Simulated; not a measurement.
Reactions of CH$_{7}$NOSi$_{2}$, SMILES `N=C(O)[SiH2][SiH3]`.

Program: an electronic-structure code. Geometries: PBE0-D4/def2-TZVP. ΔE: electronic, gas phase. CCSD(T)/CBS adds triple-zeta CCSD(T) − MP2 to the extrapolated MP2 energy (def2 sets, frozen cores). This one scheme is used for every species. For Br, Mg, Sc outer-core shells are correlated without core-valence functions, which leaves a few kJ/mol of doubt a bond. Scalar relativity is left out up to krypton. One conformer a species, not always the lowest.

| reaction | CCSD/CBS(def2) (kJ/mol) | HF/CBS(def2) (kJ/mol) | CCSD(T)/CBS(def2) (kJ/mol) |
| --- | --- | --- | --- |
| `N=C(O)[SiH2][SiH3]` + `[OH][Sc]([OH])[OH]` → `[OH][Sc]([OH])[O][SiH3]` + `N=C(O)[SiH3]` | -116 | -144 | -112 |
| `N=C(O)[SiH2][SiH3]` + `O[SiH]` → `[SiH]O[SiH3]` + `N=C(O)[SiH3]` | -94 | -122 | -89 |
| `N=C(O)[SiH2][SiH3]` + `C=N` → `C=NC(=N)O` + disilane | 9 | -7 | 9 |
| `N=C(O)[SiH2][SiH3]` + `[OH][Mg][OH]` → `[OH][Mg][O][SiH3]` + `N=C(O)[SiH3]` | -124 | -152 | -120 |
| `N=C(O)[SiH2][SiH3]` → `C=N[SiH2][SiH2]O` | -127 | -136 | -123 |
| `N=C(O)[SiH2][SiH3]` + `NC(O)O` → `OC(O)N[SiH3]` + `N=C(O)[SiH3]` | -36 | -51 | -34 |
| `N=C(O)[SiH2][SiH3]` → `N=C(O)[SiH3]` + `[SiH2]` | 234 | 212 | 240 |
| `N=C(O)[SiH2][SiH3]` + HBr → `[SiH3][SiH2]Br` + `N=CO` | -106 | -119 | -102 |
| `N=C(O)[SiH2][SiH3]` + H₂O → `O[SiH2][SiH3]` + `N=CO` | -87 | -112 | -83 |
| `N=C(O)[SiH2][SiH3]` + `BN[SiH2]Cl` → `BN([SiH2][SiH3])[SiH2]Cl` + `N=CO` | -49 | -50 | -49 |

Largest T1 diagnostic: 0.016, for `[OH][Sc]([OH])[OH]`.

Wall times of runs on species here (2 to 15 atoms): PBE0-D4/def2-TZVP relaxation (22 runs), 0.8 to 84 s each on 2 to 4 threads, plus one NVIDIA H100 GPU for one of the runs; PBE0-D4/def2-TZVP vibrational analysis (19 runs), 0.8 s to 3 min each on 2 to 4 threads. They ran on various AMD EPYC, Arm Neoverse and Intel Xeon processors (where recorded). Some hosts and some GPUs were shared, so the times are rough. The program was a development build.
